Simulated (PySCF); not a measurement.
# Relative stability

The two ends of one reaction step of CH3BF2, singlet (PBE0-D4/def2-TZVP).

A:

```
7
angstrom
B 0.4502 -0.4996 0.5395
F 1.2808 -1.4230 0.0819
C -0.3689 0.4032 -0.4258
H 0.3063 0.9516 -1.0893
F 0.3673 -0.4014 1.8556
H -0.9942 -0.2153 -1.0764
H -1.0041 1.1164 0.0982
```

B:

```xyz
7
angstrom
B -0.5094 0.0702 1.0372
F 1.9940 -0.6550 -0.7719
C -0.7135 0.2872 -0.3154
H 1.1141 -0.3492 -0.6099
F -0.2709 -0.1467 2.2682
H -1.2076 -0.4547 -0.9323
H -0.5773 1.2704 -0.7509
```

Program: PySCF 2.14 with density fitting (its default auxiliary sets; JK sets also for MP2 and CCSD(T)). Basis: def2-TZVPP. Cores are frozen in the correlated methods. B3LYP uses VWN-RPA correlation.

**Question.** Which structure is lower at CCSD(T), and by how much? (To be estimated.)

**Answer.** Computed: A, by 371.1 kJ/mol (electronic energy, against the other). By their contacts, A is CH₃BF₂ ([CH3][B]([F])[F]) and B is a complex of CH₂BF ([CH2][B][F]) + HF.

All methods give the same order:

```csv
method,E(B) − E(A) (kJ/mol)
SPW92,365.3
PBE-D4,349.0
r2SCAN-D4,369.5
PBE0-D4,367.3
B3LYP-D4,358.9
BHLYP-D4,380.8
wB97M-V,367.2
HF,394.8
MP2,370.3
CCSD,376.0
CCSD(T),371.1
```

The T1 diagnostic stays at or below 0.013.

Labels in which every atom is bracketed show which atoms are joined, not bond orders.

For scale, one of the runs: CCSD(T)/def2-TZVPP, 166 basis functions, launched by `OMP_NUM_THREADS=4 python run.py`. Hardware: 4 CPU threads of a Oxide Virtual Turin-like, shared host. Wall time 2.6 min; peak host memory 1.6 GiB.
